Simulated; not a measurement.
Isolated molecules relaxed with PBE0-D4/def2-TZVP; ΔE leaves out vibrations. CBS: MP2 limit from def2 TZ/QZ plus the TZ coupled-cluster correction, frozen cores. This one scheme is used for every species, atoms too. For atomizations the MP2-based limit and the directly extrapolated one differ by several kJ/mol either way, and by 10 to 25 for some Ge, Se and Sn compounds, so smaller differences from it don't rank the levels. DFT in def2-TZVPP. B3LYP here is the variant with VWN-RPA as its local correlation; programs differ in this. Open shells (•) are unrestricted, without spin–orbit coupling. Spin–orbit coupling would lower the free atoms: a little for C, Cl, O. Scalar relativity is left out up to krypton.

`Cl[CH]1C[O][Zn]1` → 2 C• + Cl• + 3 H• + O• + Zn (atom)  (atomization)

```
             level  ΔE (kJ/mol)  difference from CCSD(T)/CBS
            PBE-D4       2724.8                        118.4
            B97M-V       2611.2                          4.8
           PBE0-D4       2634.7                         28.3
          BHLYP-D4       2451.5                       -154.9
          PBE-QIDH       2607.9                          1.5
             B3LYP       2545.4                        -61.0
           r2SCAN0       2561.3                        -45.1
     HF/def2-TZVPP       1696.8                       -909.6
SCS-MP2/def2-TZVPP       2566.5                        -39.9
     HF/def2-QZVPP       1706.4                       -900.0
       CCSD(T)/CBS       2606.4                            0
```

Largest T1 diagnostic among the species: 0.020, so the coupled-cluster value is less sure than usual.

The D4 term adds +31.1 kJ/mol with B3LYP and +16.0 kJ/mol with PBE0; it sums over pairs of atoms, weighted by their polarisabilities, and B3LYP, whose exchange is more repulsive, gets the larger term. In def2-TZVPP, CCSD(T) changes the Hartree–Fock value by +828.0 kJ/mol (the triples alone add +71.3 kJ/mol) and MP2 by +928.6 kJ/mol; breaking electron pairs costs correlation energy, which Hartree–Fock lacks.

Wall-clock times of runs on species here (8 atoms): PBE-D4/def2-TZVPP single point, 1.2 s; PBE0-D4/def2-TZVPP single point, 1.5 s; BHLYP-D4/def2-TZVPP single point, 1.6 s; B97M-V/def2-TZVPP single point, 3.7 s; PBE0-D4/def2-TZVP relaxation, 15 s; PBE0-D4/def2-TZVP vibrational analysis, 58 s. They ran on 4 threads of AMD EPYC 9R45. The hosts were shared with other jobs. The program was a development build.
